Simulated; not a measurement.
Reactions of `OC(Cl)=N[SiH3]`.

Isolated molecules relaxed with PBE0-D4/def2-TZVP; ΔE leaves out vibrations. CCSD(T)/CBS is the MP2 limit (def2-TZVPP, def2-QZVPP) plus CCSD(T) − MP2 in def2-TZVPP, frozen cores. This one scheme is used for every species, atoms too. For atomizations the MP2-based limit and the directly extrapolated one differ by several kJ/mol either way, and by 10 to 25 for some Ge, Se and Sn compounds, so smaller differences from it don't rank the levels. Double bonds are as drawn, so ΔE can hold a change between cis and trans. Functionals use def2-TZVPP. No spin–orbit coupling; open shells (•) take unrestricted orbitals. Spin–orbit coupling would lower the free atoms: a little for C, Cl, O, Si. One conformer a species, not always the lowest.

| reaction | CCSD(T)/CBS(def2) (eV) |
| --- | --- |
| `O/C(Cl)=N/[SiH3]` + `C=C[SiH2]N` → `C=C[SiH2]N[SiH3]` + `N=C(O)Cl` | -0.08 |
| `O/C(Cl)=N/[SiH3]` + `[SiH3][SiH2]S` → `[SiH3][SiH2]S[SiH3]` + `N=C(O)Cl` | -0.15 |
| `O/C(Cl)=N/[SiH3]` + H–F → `F[SiH3]` + `N=C(O)Cl` | -0.79 |
| `O/C(Cl)=N/[SiH3]` + H–F → `O/C(F)=N/[SiH3]` + HCl | -0.04 |
| `O/C(Cl)=N/[SiH3]` → `Cl[SiH]1NCO1` | -2.27 |
| `O/C(Cl)=N/[SiH3]` → `O[Si]1(Cl)CN1` | ? |
| `O/C(Cl)=N/[SiH3]` + `C[S][AlH2]` → `[AlH2][S][SiH3]` + `C/N=C(/O)Cl` | -0.08 |
| `O/C(Cl)=N/[SiH3]` + `SS` → `[SiH3]SS` + `N=C(O)Cl` | -0.08 |
| `O/C(Cl)=N/[SiH3]` → C• + Cl• + 4 H• + N• + O• + Si• | ? |
| `O/C(Cl)=N/[SiH3]` → `N=C(O)Cl` + `[SiH2]` | ? |

Q: Fill in the missing values. (Estimate.)

A: the program gave: `O/C(Cl)=N/[SiH3]` → `O[Si]1(Cl)CN1`: -1.99 eV; `O/C(Cl)=N/[SiH3]` → C• + Cl• + 4 H• + N• + O• + Si•: +32.91 eV; `O/C(Cl)=N/[SiH3]` → `N=C(O)Cl` + `[SiH2]`: +2.96 eV.

Largest T1 diagnostic: 0.014, for `[SiH2]`.

Wall times of runs on species here (2 to 14 atoms): CCSD(T)/def2-QZVPP single point (5 runs), 0.75 to 21 s each on 2 threads; MP2/def2-QZVPP single point (13 runs), 10 to 51 s each on 2 to 4 threads; PBE0-D4/def2-TZVP relaxation (18 runs), 0.65 s to 2.5 min each on 2 to 4 threads; PBE0-D4/def2-TZVP vibrational analysis (16 runs), 0.9 s to 5.3 min each on 2 to 4 threads. They ran on various AMD EPYC, Arm Neoverse and Intel Xeon processors (where recorded). Some hosts were shared with other jobs. The program was a development build.
